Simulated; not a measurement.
A set of 12 reactions (ligand exchange), with CCSD(T)/CBS values in kJ/mol:

```tsv
reaction	ΔE
`CC#[C][SnH3]` + `O[SiH2][SiH3]` → `[SiH3][SiH2][O][SnH3]` + `C#CC`	-21.4
`C[N](C)[AlH][F]` + H–F → `[F][AlH][F]` + `CNC`	-91.3
`ClB(Cl)B1CN1` + NH₃ → `NB(Cl)Cl` + `B1CN1`	-120.9
`[GeH3][S][GeH3]` + `NCS` → `NC[S][GeH3]` + `[SH][GeH3]`	-3.6
`BI` + `OBF` → `BOBF` + HI	-38.4
`[SiH3][O][Mg][O][SiH3]` + `[OH][Al]([OH])[Cl]` → `[OH][Al]([Cl])[O][SiH3]` + `[OH][Mg][O][SiH3]`	17.4
`P[SiH2]Cl` + `C[NH][GeH2][Cl]` → `C[N]([SiH2]Cl)[GeH2][Cl]` + PH₃	-50.7
`SBBCl` + `O[SiH3]` → `[SiH3]OBS` + `BCl`	-127.8
`N[SiH2][Si](N)(O)O` + `N[Si](O)(F)F` → `N[SiH2]O[Si](N)(F)F` + `N[SiH](O)O`	-145.1
`C=NBF` + `[AsH3]` → `FB[AsH2]` + `C=N`	73.7
`CB[SiH](O)S` + CH₃OH → `CO[SiH](O)S` + `BC`	-138.2
`[CH3][Nb]([F])([F])=[S]` + NH₃ → `[NH2][Nb]([F])([F])=[S]` + CH₄	-106.2
```

Isolated molecules relaxed with PBE0-D4/def2-TZVP; ΔE leaves out vibrations. CBS: MP2 limit from def2 TZ/QZ plus the TZ coupled-cluster correction, frozen cores. This one scheme is used for every species. DFT in def2-TZVPP. B3LYP here is the variant with VWN-RPA as its local correlation; programs differ in this. def2 core potentials past Kr. For As, Ge, I, Mg, Nb, Sn outer-core shells are correlated without core-valence functions, which leaves a few kJ/mol of doubt a bond. Scalar relativity is left out up to krypton. Each species was taken in one conformer, which may not be the lowest. Close contacts that the SMILES don't draw, and that count in the energies: S···B 2.13 Å in `CB[SiH](O)S`.

(1) Give the mean, mean absolute and largest difference (level minus CCSD(T)/CBS, kJ/mol) for: PBE-D4, PBE0-D4, B3LYP-D4, ωB97X-V, ωB97M-V, PBE, B3LYP, HF/def2-TZVPP, MP2/def2-TZVPP, CCSD/def2-TZVPP, CCSD(T)/def2-TZVPP, HF/def2-QZVPP, SCS-MP2/def2-QZVPP, HF/CBS(def2). (Best estimate.)

The largest T1 diagnostic in the set is 0.023, for `[CH3][Nb]([F])([F])=[S]` (customary mark 0.02).

CCSD(T)/CBS is a level of theory with its own doubt, and the functionals carry their triple-zeta basis error, so these figures describe this set and don't rank the functionals.

Answers

(1) The calculation gave: 
```tsv
level	mean	mean absolute	largest
PBE-D4	10.8	12.0	42.9
PBE0-D4	6.6	7.8	25.5
B3LYP-D4	-1.3	4.4	16.5
ωB97X-V	-1.3	3.6	-6.4
ωB97M-V	-1.7	3.8	9.2
PBE	11.0	12.1	40.2
B3LYP	-1.0	6.0	17.4
HF/def2-TZVPP	-14.5	16.1	-70.7
MP2/def2-TZVPP	-1.0	4.2	10.4
CCSD/def2-TZVPP	-2.1	3.6	-10.3
CCSD(T)/def2-TZVPP	-0.1	2.2	8.3
HF/def2-QZVPP	-15.4	17.3	-72.9
SCS-MP2/def2-QZVPP	-3.8	4.4	-11.5
HF/CBS(def2)	-15.5	17.5	-73.2
```

Wall times of runs on species here (2 to 14 atoms): PBE-D4/def2-TZVPP single point (47 runs), 0.2 to 7 s each on 2 to 4 threads, plus one NVIDIA H100 GPU for 3 of the runs; wB97X-V/def2-TZVPP single point (47 runs), 0.4 to 13 s each on 2 to 4 threads, plus one NVIDIA H100 GPU for 3 of the runs; MP2/def2-QZVPP single point (30 runs), 4.3 to 30 s each on 2 to 4 threads, plus one NVIDIA H100 GPU for 3 of the runs; PBE0-D4/def2-TZVP vibrational analysis (40 runs), 1.2 s to 2.6 min each on 2 to 4 threads. They ran on various AMD EPYC, Arm Neoverse and Intel Xeon processors (where recorded). Some hosts and some GPUs were shared, so the times are rough. The program was a development build.
